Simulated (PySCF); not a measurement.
An unknown is described by computed data only.

Elements present: C, H, O and Si. Monoisotopic mass: 116.0657 u.

| Property | Result |
| --- | --- |
| 13C NMR | chemical shifts (computed TMS as zero) by class: 146.9 (1 C), 124.4 (1 C), 39.9 (1 C), 25.9 (1 C), 17.1 (1 C) ppm [GIAO PBE0/pcSseg-1] |
| Polarisability | 88.5 au [CAM-B3LYP/def2-SVPD] |
| UV, strongest line | among the 8 lowest singlet transitions: S2 at 7.38 eV (168 nm, f = 0.217) [TDDFT CAM-B3LYP/def2-SVPD] |
| Rotational structure | rotational constants A, B, C: 3.548, 1.091, 0.944 GHz [GFN2-xTB] |
| Dipole | 1.96 D [CAM-B3LYP/def2-SVPD] |
| NMR, other nuclei | isotropic shieldings of nuclei other than C and H, by class: 316 (1 O), 361 (1 Si) ppm [GIAO PBE0/pcSseg-1] |

Gas-phase values; electronic properties from PySCF, density fitting. Levels stand in brackets. One conformer (not necessarily the lowest) at the GFN2-xTB geometry, without solvent, vibrations or thermal averaging. NMR classes are plain means over equivalent atoms (diastereotopic ones count apart unless rotation or inversion swaps them), as if these changed places fast.

Q: Which formula fits the mass and the elements?

A: C5H12OSi (calculated 116.0657). No other formula that holds each of these elements comes within 0.0003 u with a fitting electron parity and a possible valence count.

Q: What is the compound? Reason from the data.

A: Numbering: `[CH2:1]=[CH:2][CH2:3][CH2:4][CH2:5][SiH2:6][OH:7]`. Its formula, C5H12OSi, gives 1 degree of unsaturation: 0 rings and 1 π bond in the structure found. 5 carbons fall into 5 classes; from least to most shielded: alkene CH carbon [C2] (146.9 ppm), terminal =CH2 carbon [C1] (124.4 ppm), allylic carbon [C3] (39.9 ppm), chain CH2 carbon [C4] (25.9 ppm), sp3 carbon bound to silicon [C5] (17.1 ppm). The other shieldings belong to: 316 ppm, silanol oxygen [O7]; 361 ppm, oxygen-bound silicon [Si6]. The optimised geometry has point group C1 and is an asymmetric top. Structure: `C=CCCC[SiH2]O`. Computed isomers that give other values at the same levels: `CO[C@@H]1[C@H](C)[C@H]1[SiH3]` (13C chemical shifts (computed TMS as zero) by class: 66.6 (1 C), 60.6 (1 C), 21.1 (1 C), 15.1 (1 C), 6.0 (1 C) ppm); `C=CO[SiH2]C(C)C` (13C chemical shifts (computed TMS as zero) by class: 152.9 (1 C), 100.6 (1 C), 18.5 (2 C), 17.8 (1 C) ppm); `CC[C@H]1C[Si@H](O)C1` (13C chemical shifts (computed TMS as zero) by class: 38.7 (1 C), 33.0 (1 C), 31.6 (2 C), 15.1 (1 C) ppm). The assignments are read from this structure; whether some other isomer fits the data as well wasn't checked.

Wall-clock times with 19 atoms in the input: PBE0/pcSseg-1 NMR shielding (4 runs), 23 to 57 s each; TDDFT CAM-B3LYP/def2-SVPD, 68 s. They ran on one thread of various Arm Neoverse and Intel Xeon processors. This isn't a like-for-like benchmark. The hosts were shared, so the times are rough.
